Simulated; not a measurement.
Gas-phase electronic energies from the program, PBE0-D4/def2-TZVP geometries. CBS: MP2 limit from def2 TZ/QZ plus the TZ coupled-cluster correction, frozen cores. This one scheme is used for every species. Functionals use def2-TZVPP. For Ga outer-core shells are correlated without core-valence functions, which leaves a few kJ/mol of doubt a bond. Scalar relativity is left out up to krypton. Each species was taken in one conformer, which may not be the lowest.

Consider the ligand exchange at a Ga–C bond: `C#C[CH2][GaH][CH3]` + CH₃NH₂ → `C[NH][GaH][CH3]` + `C#CC`.

```csv
level,ΔE (kcal/mol)
B2PLYP,-15.1
r2SCAN0,-14.0
HF/def2-SVP,-16.1
CCSD/CBS(def2),-14.5
```

Q: What does CCSD(T)/CBS give? (Best estimate.)

A: the program gave: -14.6 kcal/mol. The listed levels differ from it by -0.5, 0.6, -1.5, 0.1 kcal/mol.

Q: What do rigid-rotor, harmonic-oscillator terms from PBE0-D4/def2-TZVP frequencies (298.15 K, 1 bar) make of the CCSD(T)/CBS value? (Estimate.)

A: The calculation gave: ΔZPE = +0.3 kcal/mol, ΔH = -14.5 kcal/mol, ΔS = -12 J/(mol·K), ΔG = -13.6 kcal/mol. Modes under 50 cm⁻¹ make the entropy rough.

Largest T1 diagnostic among the species: 0.013.

At CCSD(T), def2-SVP lies −3.6 kcal/mol from the extrapolated value and def2-TZVPP −0.2 kcal/mol. Leaving LDA and LC-ωPBE aside and taking each functional with its dispersion term where it has one, the values, not all of them listed here, spread over 2.1 kcal/mol, from CAM-B3LYP-D4 to HSE06-D4. LDA lies −1.3 kcal/mol from PBE without D4.

CCSD(T)/CBS has its own doubt, a few kJ/mol and more with outer-core shells, so smaller differences from it don't rank the levels.

Wall times of runs on species here (7 to 12 atoms): PBE0-D4/def2-TZVPP single point (4 runs), 0.75 to 3.5 s each on 2 to 4 threads; LC-wPBE/def2-TZVPP single point (3 runs), 0.75 to 3.1 s each on 4 threads; PBE0-D4/def2-TZVP relaxation (4 runs), 4.4 to 78 s each on 2 to 4 threads; PBE0-D4/def2-TZVP vibrational analysis (4 runs), 21 s to 3.1 min each on 2 to 4 threads. They ran on various AMD EPYC and Arm Neoverse processors (where recorded). Some hosts were shared, so the times are rough. The program was a development build.
